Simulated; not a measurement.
All-electron atom: Rh III in [Kr] 4d7. Calculated with a radial shooting solver on a logarithmic mesh with Libxc functionals: Dirac Kohn-Sham, PBE, spin-unpolarised, spherical densities, point nucleus; open shells are shared between the two j in proportion to 2j + 1.

Normalised radial functions P(r) = r R(r) (large component), r in bohr:

```
   r/bohr * 4s1/2, o 4p1/2, + 4d5/2 (the largest magnitude, 1.12, reaches the edge; | marks zero, & curves that meet)
 0.001909                             & *
 0.002848                             & *
 0.004249                             &  *
 0.006339                             +o  *
 0.009457                             +o   *
  0.01411                             + o   *
  0.02105                             +  o  *
   0.0314                             +  * o
  0.04722                           * |+      o
  0.07044                     *       | +      o
   0.1051                   *         |    + o
   0.1568                           & |       +
   0.2339                o            |         + *
   0.3489                 o           |      +     *
   0.5205                      *  +   |     o
   0.7765  *          +               |                       o
    1.158      * +                    |                       o
    1.728             +       *       |          o
    2.599                     +      *| o
    3.877                           + &
```

4s1/2: eigenvalue -103.40 eV, 3 radial nodes at r = 0.0411, 0.165, 0.466 bohr, <r> = 0.978 bohr, 90 % of the charge inside 1.42 bohr. 4p1/2: eigenvalue -73.920 eV, 2 radial nodes at r = 0.144, 0.464 bohr, <r> = 1.05 bohr, 90 % of the charge inside 1.56 bohr. 4d5/2: eigenvalue -25.561 eV, 1 radial node at r = 0.466 bohr, <r> = 1.45 bohr, 90 % of the charge inside 2.29 bohr.

The run behind this needed 0.16 s on one thread (processor not recorded).
